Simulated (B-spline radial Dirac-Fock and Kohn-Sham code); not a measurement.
Rn⁶⁺: non-radiative channels of the M2 vacancy

System: Rn⁶⁺ in the configuration [Xe] 4f14 5d10 6s2.

Model: independent-particle rates on relativistic LDA orbitals of the hole state (multipoles up to L = 3, Coulomb Auger matrix elements, transition energies from Dirac-Fock). Program: a radial finite-basis atomic code. Kinetic energies are configuration averages from the vacuum level; the two-hole energies are estimated from single-hole states.

```tsv
transition	kinetic energy (eV)	width (meV)	share (%)
M2-M4N2	58.34	817	6.1
M2-M5N2	185.7	905	6.7
M2-M4N3	218.5	682	5.1
M2-M3N6	264.9	482	3.6
M2-M3N7	272.8	420	3.1
M2-M4N4	451.8	287	2.1
M2-M4N5	480.4	391	2.9
M2-M4N6	788.6	2530	18.8
M2-M4N7	794.1	3960	29.3
M2-M4O1	819.1	182	1.3
M2-M4O2	874.4	145	1.1
M2-N2N3	2286.1	141	1.0
M2-N2N4	2522.4	144	1.1
M2-N2N5	2547.0	227	1.7
M2-N2N7	2859.1	152	1.1
M2-N6N7	3585.0	154	1.1
```

Coster-Kronig rates are the weakest part of this model and often come out 1.5 to 2.5 times too large. The listed channels hold 86 % of the non-radiative rate. Summed by principal shells, of 13.5 eV in all: MMN 81.0 %, MNN 9.2 %, MMO 7.2 %, MNO 2.0 %, MMP 0.4 %.

Values without a named source are computed, but for edge energies of neutral atoms, which are taken from tables.
